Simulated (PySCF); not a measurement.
## A series of derivatives of C1C[CH2][GeH2][CH2]C1

Parent skeleton `[CH2:1]1[CH2:2][CH2:3][GeH2:4][CH2:5][CH2:6]1`; one hydrogen on atom 4 is replaced by X. Hydrogens on one atom are averaged.

Computed data (PySCF 2.14): geometry from PBE0-D3(BJ)/def2-SVP, NMR shieldings at PBE0/pcSseg-1/GIAO. Relativity neglected, one averaged value for each set of equivalent atoms, isolated molecule, a single conformation.

Scale: ¹³C (σ = 184.41 ppm) and ¹H (σ = 31.27 ppm) against TMS; ⁷³Ge (σ = 1330.28 ppm) against GeMe4 (reference shieldings calculated alike).

Parent (X = H): C1 31.6, C2/C6 28.4, C3/C5 11.7, Ge4 -152.0, H(C1) 1.32, H(C2)/H(C6) 1.65, H(C3)/H(C5) 0.86, H(Ge4) 3.94 ppm. Effects are Δδ = δ(X) − δ(H), positive for deshielding.

Known members:
| X | C1 | C2/C6 | C3/C5 | Ge4 | H(C1) | H(C2)/H(C6) | H(C3)/H(C5) | H(Ge4) |
| --- | --- | --- | --- | --- | --- | --- | --- | --- |
| OGeH3 | -0.3 | -0.4 | +7.3 | +193.0 | +0.04 | +0.17 | +0.08 | +1.09 |
| C(S)CH3 | -0.5 | -3.7 | +3.8 | +33.0 | +0.00 | +0.29 | -0.03 | +0.79 |
| NHCHO | -0.1 | -1.6 | +2.6 | +110.9 | +0.01 | +0.02 | +0.20 | +1.15 |

Four more derivatives gave (Δδ, ppm):
```json
{"compound": "1", "C1": "-0.9", "C2/C6": "-1.3", "C3/C5": "-1.5", "Ge4": "+94.1", "H(C1)": "+0.05", "H(C2)/H(C6)": "-0.01", "H(C3)/H(C5)": "+0.24", "H(Ge4)": "+0.41"}
{"compound": "2", "C1": "-0.1", "C2/C6": "-2.1", "C3/C5": "+0.7", "Ge4": "-16.5", "H(C1)": "+0.06", "H(C2)/H(C6)": "+0.24", "H(C3)/H(C5)": "+0.10", "H(Ge4)": "-0.05"}
{"compound": "3", "C1": "-0.4", "C2/C6": "-3.1", "C3/C5": "+8.7", "Ge4": "+201.6", "H(C1)": "+0.01", "H(C2)/H(C6)": "+0.17", "H(C3)/H(C5)": "+0.17", "H(Ge4)": "+1.37"}
{"compound": "4", "C1": "+0.8", "C2/C6": "-1.0", "C3/C5": "+0.9", "Ge4": "-37.2", "H(C1)": "+0.01", "H(C2)/H(C6)": "+0.16", "H(C3)/H(C5)": "+0.00", "H(Ge4)": "-0.22"}
```

Their substituents are B(OH)2, BCl2, CHCl2, Cl. Which is which?

Results:

1: X = CHCl2 (Cl[CH](Cl)[GeH]1[CH2]CCC[CH2]1); 2: X = BCl2 (Cl[B](Cl)[GeH]1[CH2]CCC[CH2]1); 3: X = Cl ([Cl][GeH]1[CH2]CCC[CH2]1); 4: X = B(OH)2 (O[B](O)[GeH]1[CH2]CCC[CH2]1).

Time and hardware: 8 timed runs behind this (PBE0/pcSseg-1 NMR shielding; inputs of 18 to 23 atoms) needed 41 s to 2.7 min of wall time each (median 62 s), on one thread of various Arm Neoverse processors (where recorded). Some hosts were shared, so the times are rough.
